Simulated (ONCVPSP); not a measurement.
Pseudopotential generation for Lu: ONCV, LDA (Perdew-Zunger), scalar-relativistic.

ONCVPSP 4.0.1 was run on this input:

```
# ATOM AND REFERENCE CONFIGURATION
# atsym  z   nc   nv     iexc    psfile
  Lu 71.00    9    5        3      upf
#
#   n    l    f
    1    0    2.00
    2    0    2.00
    2    1    6.00
    3    0    2.00
    3    1    6.00
    3    2   10.00
    4    0    2.00
    4    1    6.00
    4    2   10.00
    4    3   14.00
    5    0    2.00
    5    1    6.00
    5    2    1.00
    6    0    1.00
#
# PSEUDOPOTENTIAL AND OPTIMIZATION
# lmax
    3
#
#   l,   rc,      ep,       ncon, nbas, qcut
    0    2.00    0.00    4    8    4.60
    1    1.95    0.00    3    6    8.70
    2    2.90    0.00    4    9    5.00
    3    0.70    0.00    3    7   24.00
#
# LOCAL POTENTIAL
# lloc, lpopt,  rc(5),   dvloc0
    4    4    0.65    1.00
#
# VANDERBILT-KLEINMAN-BYLANDER PROJECTORs
# l, nproj, debl
    0    2    1.90
    1    2    0.90
    2    1    1.20
    3    2    1.00
#
# MODEL CORE CHARGE
# icmod, fcfact, rcfact
    3    4.50    1.30
#
# LOG DERIVATIVE ANALYSIS
# epsh1, epsh2, depsh
   -4.00    5.00    0.02
#
# OUTPUT GRID
# rlmax, drl
    6.00    0.01
#
# TEST CONFIGURATIONS
# ncnf
    4
# nvcnf
#   n    l    f
    5
    4    3   14.00
    5    0    2.00
    5    1    6.00
    5    2    1.00
    6    0    2.00
#
    5
    4    3   14.00
    5    0    2.00
    5    1    6.00
    5    2    1.00
    6    0    0.00
#
    5
    4    3   14.00
    5    0    2.00
    5    1    6.00
    5    2    0.00
    6    0    0.00
#
    6
    4    3   14.00
    5    0    2.00
    5    1    6.00
    5    2    0.00
    6    0    2.00
    6    1    1.00
#
```

Command:

```bash
oncvpsp.x < Lu.dat > Lu.out
```

The program printed (shortened: citation, most of the input echo, consistency checks and plot data are left out):

```
ONCVPSP  (Optimized Norm-Conservinng Vanderbilt PSeudopotential)
scalar-relativistic version 4.0.1

#   n    l    f        energy (Ha)
    1    0    2.00    -2.3224968E+03
    2    0    2.00    -3.9559350E+02
    2    1    6.00    -3.4817633E+02
    3    0    2.00    -8.9823007E+01
    3    1    6.00    -7.5596193E+01
    3    2   10.00    -5.8488251E+01
    4    0    2.00    -1.8057752E+01
    4    1    6.00    -1.3387288E+01
    4    2   10.00    -7.2957815E+00
    4    3   14.00    -6.1095284E-01
    5    0    2.00    -2.4995115E+00
    5    1    6.00    -1.4183965E+00
    5    2    1.00    -2.9956395E-01
    6    0    1.00    -3.8564499E-01

Reference configufation results
  iterations    37
  all-electron total energy (Ha)   -1.45542484D+04

Begin loop to  construct optimized pseudo wave functions
and semi-local pseudopoentials for all angular momenta

Calculating optimized projector #   1

 for l=   0

    Fraction of norm inside rc  0.967067
    Optimizing pswf for qcut=   4.60 a_B^-1,  ecut=  10.59 Ha
    Residual kinetic energy error=  1.74D-04 Ha

    Energy error per electron        Cutoff
         Ha          eV             Ha
         0.01000     0.27211        3.80
         0.00100     0.02721        6.50
         0.00010     0.00272       16.65
         0.00001     0.00027       43.57

Calculating optimized projector #   2

 for l=   0

    Fraction of norm inside rc  0.089222
    Optimizing pswf for qcut=   4.60 a_B^-1,  ecut=  10.59 Ha
    Residual kinetic energy error=  3.23D-04 Ha

    Energy error per electron        Cutoff
         Ha          eV             Ha
         0.01000     0.27211        3.36
         0.00100     0.02721        8.41
         0.00010     0.00272       18.72
         0.00001     0.00027       52.73

WARNING wellstate: negative energy specified for n= 6 l=  1
WARNING scattering state with energy  0.25000000
WARNING will be used for the first projector

   Wellstate for l =  1  n =  7
     eigenvalue =   0.2500
     asymptotic potential =   0.7500
     half-point radius =  7.0675

Calculating optimized projector #   1

 for l=   1

    Fraction of norm inside rc  0.869794
    Optimizing pswf for qcut=   8.69 a_B^-1,  ecut=  37.77 Ha
    Residual kinetic energy error=  4.44D-08 Ha

    Energy error per electron        Cutoff
         Ha          eV             Ha
         0.01000     0.27211        7.27
         0.00100     0.02721       17.51
         0.00010     0.00272       22.33
         0.00001     0.00027       25.96

Calculating optimized projector #   2

 for l=   1

    Fraction of norm inside rc  0.045427
    Optimizing pswf for qcut=   8.69 a_B^-1,  ecut=  37.77 Ha
    Residual kinetic energy error=  2.98D-09 Ha

    Energy error per electron        Cutoff
         Ha          eV             Ha
         0.01000     0.27211        5.60
         0.00100     0.02721       13.87
         0.00010     0.00272       21.28
         0.00001     0.00027       26.14

Calculating optimized projector #   1

 for l=   2

    Fraction of norm inside rc  0.708274
    Optimizing pswf for qcut=   5.00 a_B^-1,  ecut=  12.51 Ha
    Residual kinetic energy error=  1.33D-06 Ha

    Energy error per electron        Cutoff
         Ha          eV             Ha
         0.01000     0.27211        6.46
         0.00100     0.02721        8.52
         0.00010     0.00272       10.21
         0.00001     0.00027       11.40

   Wellstate for l =  3  n =  5
     eigenvalue =   0.3890
     asymptotic potential =   0.8890
     half-point radius =  4.9345

Calculating optimized projector #   1

 for l=   3

    Fraction of norm inside rc  0.588616
    Optimizing pswf for qcut=  23.99 a_B^-1,  ecut= 287.84 Ha
    Residual kinetic energy error=  8.65D-06 Ha

    Energy error per electron        Cutoff
         Ha          eV             Ha
         0.01000     0.27211      211.21
         0.00100     0.02721      240.05
         0.00010     0.00272      262.56
         0.00001     0.00027      285.76

Calculating optimized projector #   2

 for l=   3

    Fraction of norm inside rc  0.013965
    Optimizing pswf for qcut=  23.99 a_B^-1,  ecut= 287.84 Ha
    Residual kinetic energy error=  2.08D-07 Ha

    Energy error per electron        Cutoff
         Ha          eV             Ha
         0.01000     0.27211      147.88
         0.00100     0.02721      192.55
         0.00010     0.00272      227.07
         0.00001     0.00027      253.21

Construct Vanderbilt / Kleinmman-Bylander projectors

B matrix Hermiticity error, ll=   0
   1   2    2.4290E-04

  Orthonormal projector coefficients  2.3724E+01  1.6354E+00

B matrix Hermiticity error, ll=   1
   1   2   -1.3582E-04

  Orthonormal projector coefficients  1.7440E+01  1.1338E+00

B matrix Hermiticity error, ll=   3
   1   2    1.4493E-04

  Orthonormal projector coefficients -5.0097E+01 -1.2454E+01

Model core correction analysis
  based on d2Exc/dn_idn_j

d2excae - all-electron derivatives

   -2.079884D-02   -1.162582D-02   -8.670234D-03   -2.997914D-03
   -1.329077D-03
   -1.162569D-02   -2.424652D-02   -2.148373D-02   -8.562237D-03
   -2.251564D-03
   -8.670242D-03   -2.148423D-02   -2.200405D-02   -1.248496D-02
   -4.393642D-03
   -2.997801D-03   -8.562138D-03   -1.248409D-02   -2.072384D-02
   -2.149662D-02
   -1.328870D-03   -2.251405D-03   -4.392559D-03   -2.148090D-02
   -3.367246D-02

d2excps - pseudofunction derivatives with no core correction

   -4.123039D-02   -2.123818D-02   -1.164254D-02   -3.019406D-03
   -2.192959D-03
   -2.123837D-02   -2.337551D-02   -2.056573D-02   -7.972102D-03
   -2.324993D-03
   -1.164256D-02   -2.056530D-02   -2.302279D-02   -1.282176D-02
   -4.318432D-03
   -3.019412D-03   -7.972005D-03   -1.282165D-02   -2.145681D-02
   -2.159901D-02
   -2.192776D-03   -2.324830D-03   -4.317353D-03   -2.158331D-02
   -3.367429D-02

rms 2nd derivative error    5.005596E-03

rmatch, rhocmatch    0.7188   34.4856

Teter function model core charge with specified parameters

d2excps - pseudofunction derivatives with core correction

   -2.990766D-02   -1.653988D-02   -9.956170D-03   -2.850763D-03
   -1.746820D-03
   -1.653996D-02   -2.015772D-02   -1.908983D-02   -7.779265D-03
   -2.046613D-03
   -9.956158D-03   -1.908938D-02   -2.207977D-02   -1.267888D-02
   -4.211859D-03
   -2.850760D-03   -7.779157D-03   -1.267875D-02   -2.143096D-02
   -2.158652D-02
   -1.746618D-03   -2.046428D-03   -4.210779D-03   -2.157083D-02
   -3.364820D-02

rms 2nd derivative error    2.570033E-03

Pseudoatom total energy -276.719671

Diagnostic tests using Vanderbilt-Kleinman-Bylander pseudopotentials
  1 or more projectors used as specified by nproj input data

   l    rcore       rmatch      e in        delta e   norm test  slope test

   0   2.0112737   2.0723403  -2.4995115   0.0000019   1.0001913   1.0001801
   0   2.0112737   2.0723403  -0.3856450   0.0000021   1.0000282   1.0000230

   1   1.9520065   2.0112737  -1.4183965  -0.0000098   1.0000646   1.0000654
   1   1.9520065   2.0112737   0.2500000   0.0000285   1.0001672   1.0001672

   2   2.9143786   3.0028655  -0.2995639  -0.0000002   0.9999998   1.0000031

   3   0.7018213   0.7231301  -0.6109528   0.0002165   1.0004916   1.0002162
   3   0.7018213   0.7231301   0.3890472  -0.0000783   1.0008470   1.0008470

 Testing for bound ghosts
   n   l    E NL Schr. Eq   E Basis Diag.   E Cutoff

       0                       -9.439041     65.48  WARNING - GHOST(-)
   1   0       -2.499510       -2.499410     65.48
   2   0       -0.385643       -0.365582     65.48

   2   1       -1.418406       -1.418200     40.85

   3   2       -0.299564       -0.299264     40.56

   4   3       -0.610736       -0.570583    600.23

 Testing for highly-localized positive-energy ghosts
       l    <radius>/rc     E Basis Diag.   E Cutoff

       1        0.192179       -0.663803     40.85  WARNING - GHOST(+)

       2        0.998102        2.224454     40.56  WARNING - GHOST(+)

       2        0.943702        2.483902     40.56  WARNING - GHOST(+)

Test configuration 0

   n   l     f        eae           eps        diff
   1   0  2.0000-2322.49680190
   2   0  2.0000 -395.59350293
   2   1  6.0000 -348.17633018
   3   0  2.0000  -89.82300697
   3   1  6.0000  -75.59619321
   3   2 10.0000  -58.48825141
   4   0  2.0000  -18.05775154
   4   1  6.0000  -13.38728797
   4   2 10.0000   -7.29578155
   4   3 14.0000   -0.61095284   -0.61073629    2.17D-04
   5   0  2.0000   -2.49951151   -2.49950957    1.95D-06
   5   1  6.0000   -1.41839650   -1.41840633   -9.83D-06
   5   2  1.0000   -0.29956395   -0.29956414   -1.90D-07
   6   0  1.0000   -0.38564499   -0.38564287    2.12D-06

    Total energies and differences
      AE_ref= -1.45542484D+04  AE_tst= -1.45542484D+04  dif=  0.00D+00
      PS_ref= -2.76719671D+02  PS_tst= -2.76719671D+02  dif= -5.68D-13
      PSP excitation error=  5.68D-13

Test configuration 1

   n   l     f        eae           eps        diff
   1   0  2.0000-2322.24462109
   2   0  2.0000 -395.34266770
   2   1  6.0000 -347.92541371
   3   0  2.0000  -89.57261910
   3   1  6.0000  -75.34579675
   3   2 10.0000  -58.23786840
   4   0  2.0000  -17.80719444
   4   1  6.0000  -13.13668370
   4   2 10.0000   -7.04515956
   4   3 14.0000   -0.36039923   -0.35862553    1.77D-03
   5   0  2.0000   -2.24860612   -2.24806325    5.43D-04
   5   1  6.0000   -1.16788353   -1.16777535    1.08D-04
   5   2  1.0000   -0.07052636   -0.07054378   -1.74D-05
   6   0  2.0000   -0.17667986   -0.17666003    1.98D-05

    Total energies and differences
      AE_ref= -1.45542484D+04  AE_tst= -1.45545270D+04  dif= -2.79D-01
      PS_ref= -2.76719671D+02  PS_tst= -2.76998351D+02  dif= -2.79D-01
      PSP excitation error=  5.71D-05

Test configuration 2

   n   l     f        eae           eps        diff
   1   0  2.0000-2322.79415777
   2   0  2.0000 -395.88884211
   2   1  6.0000 -348.47180581
   3   0  2.0000  -90.11723465
   3   1  6.0000  -75.89043903
   3   2 10.0000  -58.78254091
   4   0  2.0000  -18.35236483
   4   1  6.0000  -13.68202768
   4   2 10.0000   -7.59062749
   4   3 14.0000   -0.90564159   -0.90762743   -1.99D-03
   5   0  2.0000   -2.79491709   -2.79551908   -6.02D-04
   5   1  6.0000   -1.71205609   -1.71222442   -1.68D-04
   5   2  1.0000   -0.56370153   -0.56362783    7.37D-05

    Total energies and differences
      AE_ref= -1.45542484D+04  AE_tst= -1.45537496D+04  dif=  4.99D-01
      PS_ref= -2.76719671D+02  PS_tst= -2.76220709D+02  dif=  4.99D-01
      PSP excitation error= -1.89D-04

Test configuration 3

   n   l     f        eae           eps        diff
   1   0  2.0000-2323.23357127
   2   0  2.0000 -396.32961662
   2   1  6.0000 -348.91269873
   3   0  2.0000  -90.55326219
   3   1  6.0000  -76.32652389
   3   2 10.0000  -59.21938523
   4   0  2.0000  -18.78961652
   4   1  6.0000  -14.11985626
   4   2 10.0000   -8.02931326
   4   3 14.0000   -1.34381989   -1.34005094    3.77D-03
   5   0  2.0000   -3.23460458   -3.23033117    4.27D-03
   5   1  6.0000   -2.14091012   -2.13885399    2.06D-03

    Total energies and differences
      AE_ref= -1.45542484D+04  AE_tst= -1.45530068D+04  dif=  1.24D+00
      PS_ref= -2.76719671D+02  PS_tst= -2.75478614D+02  dif=  1.24D+00
      PSP excitation error=  5.13D-04

Test configuration 4

   n   l     f        eae           eps        diff
   1   0  2.0000-2322.35908826
   2   0  2.0000 -395.45960467
   2   1  6.0000 -348.04226294
   3   0  2.0000  -89.68781851
   3   1  6.0000  -75.46100853
   3   2 10.0000  -58.35347996
   4   0  2.0000  -17.92323427
   4   1  6.0000  -13.25303849
   4   2 10.0000   -7.16205340
   4   3 14.0000   -0.47754635   -0.47187098    5.68D-03
   5   0  2.0000   -2.36801915   -2.36431652    3.70D-03
   5   1  6.0000   -1.28214486   -1.28087649    1.27D-03
   6   0  2.0000   -0.22697295   -0.22682474    1.48D-04
   6   1  1.0000   -0.08246954   -0.08249451   -2.50D-05

    Total energies and differences
      AE_ref= -1.45542484D+04  AE_tst= -1.45544871D+04  dif= -2.39D-01
      PS_ref= -2.76719671D+02  PS_tst= -2.76958656D+02  dif= -2.39D-01
      PSP excitation error=  3.38D-04
```

Note: ghosts flagged at negative energy: s at -256.8 eV, p at -18.1 eV; GHOST(+) flagged for d at 60.5 eV, d at 67.6 eV. A true bound ghost makes a file unfit for plane-wave use.

The run took about 6.3 s on one core of a shared server CPU.
